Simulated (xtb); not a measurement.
The aim was a calculation of C2H6Se2, charge +1, doublet, geometry from GFN2-xTB (a state made from the parent by changing its charge; the spin is typed, not shown lowest) with GFN2-xTB with ALPB(water) (xtb).

Input for xtb:
```
$ xtb mol.xyz --gfn 2 --chrg 1 --uhf 1 --alpb water --json

# file mol.xyz
9

C     2.37756054   -0.21641952   -0.30834299
Se    0.82015415    0.55889952    0.56367525
Se   -0.82015415   -0.55889952   -0.56367525
C    -2.37756054    0.21641952    0.30834299
H     3.25672753    0.23884258    0.14375428
H     2.35814649    0.00575373   -1.37307200
H    -3.25672753   -0.23884258   -0.14375428
H    -2.39915285    1.29187213    0.14610500
H    -2.35814649   -0.00575373    1.37307200
```

It wrote (shortened):

```
   ID    Z sym.   atoms
    1    6 C      1, 4
    2   34 Se     2, 3
    3    1 H      5-9

           -------------------------------------------------
          |                Calculation Setup                |
           -------------------------------------------------

           -------------------------------------------------
          |                 G F N 2 - x T B                 |
           -------------------------------------------------

      * Solvation model:               ALPB
        Solvent                        water
        Parameter file                 internal GFN2-xTB/ALPB
        Dielectric constant                8.0200E+01
        Reference state                gsolv [1 M gas/solution]
        Free energy shift                  1.0808E-03 Eh       6.7819E-01 kcal/mol
        Temperature                        2.9815E+02 K
        Density                            1.0000E+00 kg/L
        Solvent mass                       1.8000E+01 g/mol
        Interaction kernel             P16
        Born radius scaling (c1)           1.4744E+00
        Born radii integrator          GBOBC
        Born offset                        0.0000E+00 a0       0.0000E+00 AA
        H-bond correction              true
        Ion screening                  false
        Surface tension                    1.0000E-05 Eh       1.5569E+01 dyn/cm
        Grid points                               230 per atom

          ...................................................
          :                      SETUP                      :
          :.................................................:
          :  # basis functions                  33          :
          :  # atomic orbitals                  31          :
          :  # shells                           15          :
          :  # electrons                        24          :
          :  max. iterations                   250          :
          :  Hamiltonian                  GFN2-xTB          :
          :  restarted?                      false          :
          :  GBSA solvation                   true          :
          :  PC potential                    false          :
          :  electronic temp.          300.0000000     K    :
          :  accuracy                    1.0000000          :
          :  -> integral cutoff          0.2500000E+02      :
          :  -> integral neglect         0.1000000E-07      :
          :  -> SCF convergence          0.1000000E-05 Eh   :
[...]
         :: total energy             -12.752897845239 Eh    ::
[...]
     3  34 Se       1.941     0.260   227.219    26.266
     4   6 C        3.743    -0.158    23.632     6.935
     5   1 H        0.925     0.142     1.448     1.881
     6   1 H        0.925     0.163     1.306     1.787
     7   1 H        0.925     0.133     1.510     1.922
     8   1 H        0.925     0.133     1.516     1.925
     9   1 H        0.925     0.130     1.537     1.939

 Mol. C6AA /au·bohr⁶  :       2161.330018
 Mol. C8AA /au·bohr⁸  :     109183.929571
 Mol. α(0) /au        :         77.973754

Wiberg/Mayer (AO) data.
largest (>0.10) Wiberg bond orders for each atom

 ---------------------------------------------------------------------------
     #   Z sym  total        # sym  WBO       # sym  WBO       # sym  WBO
 ---------------------------------------------------------------------------
     1   6 C    3.847 --     2 Se   1.606     5 H    0.945     6 H    0.926
                             3 Se   0.344
     2  34 Se   3.131 --     1 C    1.606     3 Se   1.427
     3  34 Se   2.916 --     2 Se   1.427     4 C    1.054     1 C    0.344
     4   6 C    3.945 --     3 Se   1.054     9 H    0.953     7 H    0.949
                             8 H    0.948
     5   1 H    0.978 --     1 C    0.945
     6   1 H    0.973 --     1 C    0.926
     7   1 H    0.981 --     4 C    0.949
     8   1 H    0.982 --     4 C    0.948
     9   1 H    0.983 --     4 C    0.953
 ---------------------------------------------------------------------------

Topologies differ in total number of bonds
Writing topology from bond orders to xtbtopo.mol

molecular dipole:
                 x           y           z       tot (Debye)
 q only:       -0.183       0.393       0.015
   full:       -0.243       0.605       0.151       1.701
molecular quadrupole (traceless):
                xx          xy          yy          xz          yz          zz
 q only:       12.481       1.223      -7.079      -2.029       1.065      -5.402
  q+dip:       12.014       1.907      -7.017      -2.322       0.616      -4.997
   full:       12.234       2.065      -6.611      -2.014       0.359      -5.623

           -------------------------------------------------
          | TOTAL ENERGY              -12.752897845239 Eh   |
          | GRADIENT NORM               0.087241270351 Eh/α |
          | HOMO-LUMO GAP               0.803274364136 eV   |
           -------------------------------------------------

normal termination of xtb
```

**Question.** What went wrong, and how is it mended?

**Answer.** The line of atom 7 (H) was lost. The run ends without an error, but with the wrong result: -12.75290 Eh against -13.32935 Eh for the correct input (361.7 kcal/mol). Signs: gap 0.80 eV in place of 3.13 eV; gradient norm 0.087 Eh/bohr in place of 0.002 Eh/bohr. Mend: put the missing hydrogen line back.
```diff
 # file mol.xyz
-9
+10
+H      2.39915285    -1.29187213    -0.14610500
```
